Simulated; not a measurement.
Coulomb parameter of the 5f shell of the fermium ion Fm2+ in the model configuration [Rn] 5f10.5 6d1.5, as a second difference U = [E(n + 0.5) + E(n - 0.5) - 2 E(n)] / (0.5)^2 with all orbitals relaxed. "Bare": the charge of the atom changes with n. "Screened": the 6d shell takes up the change at fixed total charge, which measures U(5f,5f) + U(6d,6d) - 2 U(5f,6d). All-electron calculation, scalar-relativistic Kohn-Sham, r2SCAN, spin-unpolarised, spherical densities, finite nucleus; meta-GGA in the generalised Kohn-Sham scheme; Fermi nuclear charge, rms radius 5.89 fm (estimated from 0.836 A^(1/3) + 0.57 fm). Program: a radial shooting solver on a logarithmic mesh with Libxc functionals. Estimate both.

Answer. U(bare) = 14.704 eV, U(screened by 6d) = 3.230 eV, against the Slater integral F0(5f,5f) = 23.583 eV with frozen orbitals.

Run times: 5 timed runs behind this took 0.16 s of wall time each, on one thread (processor not recorded).
